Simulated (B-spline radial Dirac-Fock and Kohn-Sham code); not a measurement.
X-ray lines that fill the 3d3/2 vacancy in Ac³⁺

System: Ac³⁺ in the configuration [Xe] 4f14 5d10 6s2 6p6.

Input of the calculation (task.json; shells as n, l, electrons):

```json
{"items": [{
  "Z": 89,
  "q": 3,
  "cfg": [[1, 0, 2], [2, 0, 2], [2, 1, 6], [3, 0, 2], [3, 1, 6], [3, 2, 10], [4, 0, 2], [4, 1, 6], [4, 2, 10], [4, 3, 14], [5, 0, 2], [5, 1, 6], [5, 2, 10], [6, 0, 2], [6, 1, 6]],
  "A": 227,
  "rrms": 5.6697,
  "do": ["binding", "quiet", "decay"],
  "holes": ["K", "L1", "L2", "L3", "M1", "M2", "M3", "M4", "M5", "N1", "N2", "N3", "N4", "N5", "N6", "N7"]
}]}
```

Command: `python xray_run.py task.json out`

Method: one-electron (LDA, Dirac) transition rates at Dirac-Fock energies. Computed with a radial finite-basis atomic code.

```
 line  multipole  energy (eV)  width (meV)  share (%)
  Mζ2         E1       2250.5         5.65       3.96
M4-N3         E1       2441.7        0.526      0.369
   Mβ         E1       3055.1          135       94.5
M4-O2         E1       3153.7         1.25      0.879
M4-O3         E1       3196.2        0.117     0.0822
M4-P2         E1       3351.1        0.229      0.161
```

The listed lines hold 100.0 % of the radiative rate. The radiative width is 0.143 eV in the length form and 0.144 eV in the velocity form; the two differ because the transition energies are not eigenvalue differences of the potential that gave the orbitals.
